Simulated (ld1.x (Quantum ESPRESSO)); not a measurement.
Building the RRKJ potential for Ti (PBE, scalar-relativistic).

titanium (Ti), norm-conserving RRKJ (Kleinman–Bylander form), made with ld1.x (Quantum ESPRESSO) 7.5 (PBE, scalar-relativistic). Core [Ne], reference 3s2 3p6 3d2 4s2 4p0. Waves: 3s (bound): rc 1.50 bohr; 3p (bound): rc 1.65 bohr; 3d (bound): rc 1.65 bohr. Local part: the d channel. Core correction: Bessel-smoothed model core inside 0.90 bohr.

Occupied shells without a wave of their own: 4s. They enter only through the test configuration that unscreens the potential, and ld1.x also counts them in the model core charge.

All-electron outer shells of the reference configuration (PBE, scalar-relativistic, ld1.x):

```tsv
shell	level (eV)	outermost node (bohr)	outermost maximum (bohr)
2s	-536.94	0.09	0.27
2p	-444.26	–	0.22
3s	-62.63	0.40	0.87
3p	-38.86	0.37	0.90
4s	-4.47	1.24	2.92
3d	-4.26	–	0.98
4p	-1.47	1.39	3.80
```

Estimate the cutoffs (Ry, on a coarse ladder) from which the occupation-weighted sum of valence levels, in a spherical-Bessel basis at the reference potential, stays within 10 and 1 mRy of its value at 400 Ry.

70 Ry and 80 Ry.

What does a ghost test show?

No extra level below or beside the all-electron valence levels (s, p, d, f tested).

Which valence shell sets the plane-wave cutoff?

3d: its level needs 80 Ry to come within 1 mRy, against 55 Ry for 4s.

Tests: 3s2 3p6 3d2 4s1 4p0; 3s2 3p6 3d2 4s0 4p0; 3s2 3p6 3d1 4s0 4p0; 3s2 3p6 3d1 4s2 4p1; 3s2 3p6 3d2.5 4s1.5 4p0; 3s2 3p6 3d2 4s0 4p1; 3s2 3p6 3d1 4s2 4p0. Which has the largest error in its energy relative to the reference configuration, and how large is it?

3s2 3p6 3d1 4s0 4p0, with -2072 meV (all-electron minus pseudo) on +47.87 eV.

ld1.x takes every shell without a wave as core, so the model core holds the 4s electrons as well and exchange and correlation see them twice. This cancels in the reference configuration, but the file is broken for other ones, and its errors say nothing about a proper core correction.

Timing: the run behind this took 1.1 s on one thread (processor not recorded).
